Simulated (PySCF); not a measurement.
# Substituent chemical shifts

Parent skeleton `[CH3:1][O:2][SiH:3]([NH2:4])[OH:5]`; one hydrogen on atom 3 is replaced by X. Hydrogens on one atom are averaged.

[PySCF 2.14.0 with density-fitted response routines: geometry from GFN2-xTB; NMR shieldings at PBE0/pcSseg-1/GIAO; a single conformation; isolated molecule; rapidly exchanging positions averaged; non-relativistic Hamiltonian]

Referencing at the same level of theory: ¹³C (186.93 ppm) and ²⁹Si (349.16 ppm) and ¹H (31.72 ppm) vs TMS; H2O for ¹⁷O (336.08 ppm); NH3 for ¹⁵N (267.73 ppm).

(1) Order these by the shift of Si3, most shielded first.
A. X = iPr
B. X = OCOCH3
C. X = CONMe2
D. X = N(SiH3)2
E. X = allyl
F. X = 2-furyl

(2) Order these by the shift of O5, most shielded first.
A. X = 2-furyl
B. X = allyl
C. X = N(SiH3)2
D. X = NH2
E. X = OCOCH3
F. X = COOH

Answers

(1) B (-64.2 ppm), C (-58.9 ppm), F (-55.0 ppm), D (-52.3 ppm), E (-38.8 ppm), A (-30.2 ppm).

(2) B (36.1 ppm), D (42.0 ppm), A (47.7 ppm), C (51.4 ppm), E (53.3 ppm), F (55.7 ppm).

Unscaled 17O shifts of doubly bonded oxygen tend to come out too high, by tens of ppm or more. Experimental scales use liquid or dissolved standards, which lie at an offset from isolated H2O (liquid H2O: subtract about 36 ppm) and NH3 (liquid NH3: subtract about 20 ppm).

Cost: 9 timed runs behind this (PBE0/pcSseg-1 NMR shielding; inputs of 14 to 22 atoms) took 29 s to 1.8 min of wall time each (median 69 s), on one thread of Arm Neoverse N1. The hosts were shared with other jobs.
